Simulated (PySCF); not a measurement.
Al(H)2(F)(OMe2) (C₂H₈AlFO), SMILES O(C)C.[F][AlH2] (of its parts, which are bonded in the computed structure), neutral, multiplicity 1. Atoms are numbered in the order given.

```xyz
13

Al     0.2693    -1.2473    -0.1169
H      1.6358    -1.5844     0.6265
H      0.1218    -1.4465    -1.6938
F     -1.1675    -1.4810     0.7566
C      1.3584     1.4631    -0.4890
O      0.2602     0.7217     0.0340
C     -0.9979     1.4031     0.0295
H      1.4779     2.3958     0.0840
H      2.2544     0.8394    -0.3689
H      1.1956     1.6897    -1.5556
H     -1.2877     1.6519    -1.0049
H     -0.9157     2.3194     0.6344
H     -1.7203     0.7082     0.4736
```
Charge 0, spin multiplicity 1.

Geometry: ωB97X-D3(BJ)/def2-SVP. The structure was generated by enumeration; whether it is a known compound was not checked.

Calculation: TDDFT-PBE/def2-SVPD in PySCF 2.14.0.

Vertical excitations. Gas-phase values at a fixed geometry.

Computed UV-visible absorptions:
| state | energy (eV) | λ (nm) | f | main pairs |
|---|---|---|---|---|
| S1 | 5.69 | 218 | 0.009 | HOMO→LUMO 99 % |
| S2 | 6.10 | 203 | 0.011 | HOMO→LUMO+1 99 % |
| S3 | 6.30 | 197 | 0.001 | HOMO→LUMO+2 99 % |
| S4 | 6.93 | 179 | 0.004 | HOMO→LUMO+3 80 %, HOMO→LUMO+4 17 % |
| S5 | 7.08 | 175 | 0.072 | HOMO→LUMO+4 72 %, HOMO→LUMO+5 15 % |
| S6 | 7.18 | 173 | 0.019 | HOMO−1→LUMO 90 % |
| S7 | 7.35 | 169 | 0.003 | HOMO→LUMO+5 68 %, HOMO→LUMO+6 15 % |
| S8 | 7.45 | 167 | 0.008 | HOMO→LUMO+6 72 % |
| S9 | 7.52 | 165 | 0.016 | HOMO−2→LUMO 86 % |
| S10 | 7.63 | 163 | 0.079 | HOMO−1→LUMO+1 76 % |
| T1 | 5.50 | 225 | 0 | HOMO→LUMO 95 % |
| T2 | 5.95 | 208 | 0 | HOMO→LUMO+1 86 % |
| T3 | 6.10 | 203 | 0 | HOMO→LUMO+2 88 % |
| T4 | 6.62 | 187 | 0 | HOMO→LUMO+3 54 %, HOMO→LUMO+4 34 % |
Triplets are in the Tamm–Dancoff approximation, which puts them higher than full response would, so one can lie above its singlet here.
